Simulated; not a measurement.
Results of a calculation; reference values are marked as such.
Task: Ionisation of Cm81+, [Ne] 3s2 3p3, to Cm82+, [Ne] 3s2 3p2, under several functionals. Dirac Kohn-Sham, spin-unpolarised, spherical densities, finite nucleus; open shells fill j = l - 1/2 first; a radial shooting solver on a logarithmic mesh with Libxc functionals. Known Delta-SCF values: exchange-only B88 11284.2 eV. What does RPBE give, and what is its highest occupied eigenvalue?

Result: 11284.9 eV by Delta-SCF; the 3p3/2 eigenvalue is -11200.1 eV. NIST: 11270 eV (theoretical).

Beside tabulated values, note that spin-unpolarised runs miss the spin-polarisation part of the exchange energy of open shells.

Cost: 16 timed runs behind this took 0.03 to 0.04 s of wall time each (median 0.04 s), on one thread (processor not recorded).
